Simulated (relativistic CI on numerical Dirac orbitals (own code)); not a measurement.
Computed by Dirac-Coulomb-Breit CI, separate exchange-only KLI orbitals for each configuration, QED by a radiative potential, unscaled Slater integrals (own radial code, finite nucleus).

CI space (outside the closed core [Ne]): 3s2.3p6.3d4, 3s2.3p5.3d5, 3s2.3p4.3d6, 3s.3p6.3d5, 3p6.3d6, 3s.3p5.3d6, 3s2.3p6.3d3.4s, 3s2.3p6.3d3.4p, 3s2.3p4.3d5.4s, 3s2.3p6.3d3.4d, 3s2.3p5.3d4.4s, 3s2.3p6.3d3.4f, 3s2.3p4.3d5.4p, 3s2.3p6.3d2.4s2, 3s2.3p5.3d4.4p, 3s2.3p6.3d2.4s.4p, 3s2.3p6.3d2.4s.4d, 3s2.3p6.3d3.5s, 3s2.3p6.3d2.4p2, 3s2.3p5.3d3.4s2, 3s.3p6.3d4.4s, 3s2.3p6.3d3.5p, 3s2.3p6.3d2.4p.4d, 3s2.3p5.3d3.4s.4p, 3s2.3p6.3d3.5d, 3s2.3p6.3d3.5g, 3p6.3d5.4s. Levels of other configurations are missing.

At this charge energies of transitions that change n are usually good to better than 1 %, and those within a shell (Δn = 0) to a few per cent.

Outline of the computed level scheme of Ds LXXXIX. Lowest level of each configuration: 3s2.3p6.3d4 3P_0 at 0.00 eV; 3s2.3p5.3d5 3F°_4 at 975.68 eV.

Some strong electric-dipole decays among the lowest 45 levels: 3s2.3p5.3d5 3D°_1 → 3s2.3p6.3d4 3P_0 (9.5e+12 s⁻¹); 3s2.3p5.3d5 3F°_2 → 3s2.3p6.3d4 5D_1 (2.7e+11 s⁻¹); 3s2.3p5.3d5 3F°_3 → 3s2.3p6.3d4 1D_2 (1.6e+11 s⁻¹); 3s2.3p5.3d5 3D°_1 → 3s2.3p6.3d4 1D_2 (5.9e+10 s⁻¹); 3s2.3p5.3d5 3F°_2 → 3s2.3p6.3d4 3F_3 (4.6e+10 s⁻¹); 3s2.3p5.3d5 3F°_3 → 3s2.3p6.3d4 3F_3 (4.6e+10 s⁻¹); 3s2.3p5.3d5 7P°_4 → 3s2.3p6.3d4 3F_3 (4.2e+10 s⁻¹); 3s2.3p5.3d5 3F°_4 → 3s2.3p6.3d4 1G_4 (4.1e+10 s⁻¹).

LS names give the leading component of a level, which can be under half, so a name can repeat, a term be missing and a line seem to break the LS rules.

Time and hardware: the calculation behind this took 16 s of wall time on one thread (processor not recorded).
